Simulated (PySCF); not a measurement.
Work out the structure from these simulated measurements.

Elements present: B, C, H and N. Monoisotopic mass: 55.0593 u.

- 1H NMR: chemical shifts (computed TMS as zero) by class: 4.84 (2 H), 1.96 (4 H) ppm [GIAO HF/pcSseg-2]
- 13C NMR: chemical shifts (computed TMS as zero) by class: 18.3 (2 C) ppm [GIAO HF/pcSseg-2]
- Rotational structure: rotational constants A, B, C: 19.614, 7.092, 5.606 GHz [PBE0-D3(BJ)/def2-SVP]
- Couplings: largest of the computed one-bond spin–spin couplings (means over like bonds): 13C–1H +178.1 (×4), 11B–1H +145.9 (×2), 15N–11B -38.1, 13C–13C +17.1, 15N–13C +0.2 (×2) Hz [B3LYP/pcJ-1, spin–dipole term left out for some pairs]
- NMR, other nuclei: isotropic shieldings of nuclei other than C and H, by class: 76 (1 B), 179 (1 N) ppm [GIAO HF/pcSseg-2]
- Polarisability: 48.6 au [B3LYP/def2-SVPD]
- UV, first state: lowest singlet excitation: 6.71 eV (185 nm, f = 0.000) [TDDFT B3LYP/def2-SVPD]
- Triplet: lowest triplet excitation (Tamm–Dancoff): 5.28 eV [TDA B3LYP/def2-SVPD]

Gas-phase values; electronic properties from PySCF, density fitting. Levels stand in brackets. Geometry: PBE0-D3(BJ)/def2-SVP; no solvent, vibrations or thermal averaging. NMR classes are plain means over equivalent atoms (diastereotopic ones count apart unless rotation or inversion swaps them), as if these changed places fast.

Problem. Which formula fits the mass and the elements?

Solution. C2H6BN (calculated 55.0593). No other formula that holds each of these elements comes within 0.0003 u with a fitting electron parity and a possible valence count.

Problem. What is the compound? Reason from the data.

Solution. Numbering: `[BH2:1][N:2]1[CH2:3][CH2:4]1`. 2 carbons fall into 1 class: ring sp3 carbon bound to nitrogen [C3/C4] (18.3 ppm, 2 C). Hydrogen classes from least to most shielded: 2 H on a three-coordinate boron, B1 (4.84 ppm), 4 H on 2 like atoms (sp3 carbon bound to nitrogen), C3/C4 (1.96 ppm). The other shieldings belong to: 76 ppm, three-coordinate boron [B1]; 179 ppm, boron-bound nitrogen [N2]. The couplings run between: +178.1 Hz, sp3 carbon bound to nitrogen [C3] and its hydrogen (with 3 like pairs); +145.9 Hz, three-coordinate boron [B1] and its hydrogen (with 1 like pair); -38.1 Hz, boron-bound nitrogen [N2] and three-coordinate boron [B1]; +17.1 Hz, sp3 carbon bound to nitrogen [C3] and sp3 carbon bound to nitrogen [C4]; +0.2 Hz, boron-bound nitrogen [N2] and sp3 carbon bound to nitrogen [C3] (with 1 like pair). The optimised geometry has point group C2v and is an asymmetric top. Structure: `BN1CC1`. Computed isomers that give other values at the same levels: `[BH3-][N+]#CC` (rotational constant A: 68.124 GHz; this holds for the one conformer computed); `C=CBN` (rotational constant A: 38.873 GHz; this holds for the one conformer computed); `[H]B([H])([H])<-N#CC` (rotational constant A: 68.114 GHz; this holds for the one conformer computed). The assignments are read from this structure; whether some other isomer fits the data as well wasn't checked.

Wall-clock times with 10 atoms in the input: HF/pcSseg-2 NMR shielding, 7.9 s; B3LYP/pcJ-1 indirect spin-spin coupling, 11 s; PBE0-D3(BJ)/def2-SVP geometry optimisation (4 runs), 8.7 to 23 s each; TDDFT B3LYP/def2-SVPD, 27 s. They ran on one thread of Arm Neoverse N1 or Arm Neoverse V2 (where recorded). This isn't a like-for-like benchmark. Some hosts were shared with other jobs, which can slow a run.
